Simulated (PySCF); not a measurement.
**Ra⁴⁸⁺: ionisation energy**

Ra⁴⁸⁺ [Kr] 4d4 (5D) → Ra⁴⁹⁺ [Kr] 4d3 (4F), as a difference of total energies. All numbers are calculated (PySCF 2.14, the spin-free X2C one-electron Hamiltonian (Gaussian nucleus), in an even-tempered Gaussian basis (18 s from 6.1 bohr⁻², ratio 2.5; 14 p from 8 bohr⁻², ratio 2.5; 8 d from 8 bohr⁻², ratio 2.5; 4 f from 34 bohr⁻², ratio 2.7; 3 g from 51 bohr⁻², ratio 2.7)). The calculations carry no spin-orbit coupling.

```
   method  ionisation energy (eV)
      UHF                  2640.3
BHandHLYP                  2641.3
    TPSSh                  2640.9
```

Spin-orbit coupling is strong in these open shells (close to jj coupling). The scalar numbers leave it out and a first-order estimate fails, so it can dominate the gap to the real levels.

Breit and QED terms and the two-electron picture change are absent.

For comparison: 2662 ± 4 eV (theoretical estimate listed by NIST; NIST Atomic Spectra Database, ionization energies).
